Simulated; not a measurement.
Es+, configuration [Rn] 5f10.5 6d1 7s0.5 (fractional occupations, a model configuration). Method: Dirac Kohn-Sham, BLYP, spin-unpolarised, spherical densities, point nucleus; open shells fill j = l - 1/2 first; computed with a radial shooting solver on a logarithmic mesh with Libxc functionals.

Unscreened Slater integrals over Kohn-Sham orbitals (eV). Large and small components are both included. Empty in this configuration: 6d5/2.

F0(6d3/2,6d3/2): 8.6308
F2(6d3/2,6d3/2): 4.3710
F0(6d3/2,7s1/2): 7.5889
G2(6d3/2,7s1/2): 3.1141
F0(6d3/2,5f7/2): 11.048
F2(6d3/2,5f7/2): 3.2268
G3(6d3/2,5f7/2): 1.3729
G5(6d3/2,5f7/2): 1.0126
F0(6d3/2,5f5/2): 11.099
F2(6d3/2,5f5/2): 3.1291
G1(6d3/2,5f5/2): 1.7418
G3(6d3/2,5f5/2): 1.2618
F0(6d3/2,6d5/2): 8.3183
F2(6d3/2,6d5/2): 4.1953
G2(6d3/2,6d5/2): 4.1832
G4(6d3/2,6d5/2): 2.7079
F0(7s1/2,7s1/2): 7.0053
F0(7s1/2,5f7/2): 8.8612
G3(7s1/2,5f7/2): 0.51505
F0(7s1/2,5f5/2): 8.8886
G3(7s1/2,5f5/2): 0.47258
F0(7s1/2,6d5/2): 7.3978
G2(7s1/2,6d5/2): 3.2581
F0(5f7/2,5f7/2): 21.527
F2(5f7/2,5f7/2): 10.495
F4(5f7/2,5f7/2): 6.8023
F6(5f7/2,5f7/2): 4.9784
F0(5f7/2,5f5/2): 21.907
F2(5f7/2,5f5/2): 10.702
F4(5f7/2,5f5/2): 6.9442
G2(5f7/2,5f5/2): 10.684
G4(5f7/2,5f5/2): 6.9351
G6(5f7/2,5f5/2): 5.0790
F0(5f7/2,6d5/2): 10.375
F2(5f7/2,6d5/2): 2.8202
F4(5f7/2,6d5/2): 1.4027
G1(5f7/2,6d5/2): 1.5683
G3(5f7/2,6d5/2): 1.1274
G5(5f7/2,6d5/2): 0.83469
F0(5f5/2,5f5/2): 22.305
F2(5f5/2,5f5/2): 10.929
F4(5f5/2,5f5/2): 7.1023
F0(5f5/2,6d5/2): 10.418
F2(5f5/2,6d5/2): 2.7265
F4(5f5/2,6d5/2): 1.3305
G1(5f5/2,6d5/2): 1.3976
G3(5f5/2,6d5/2): 1.0286
G5(5f5/2,6d5/2): 0.76781
F0(6d5/2,6d5/2): 8.0395
F2(6d5/2,6d5/2): 4.0632
F4(6d5/2,6d5/2): 2.6272

Time and hardware: the calculation behind this took 0.27 s (wall time) on one thread (processor not recorded).
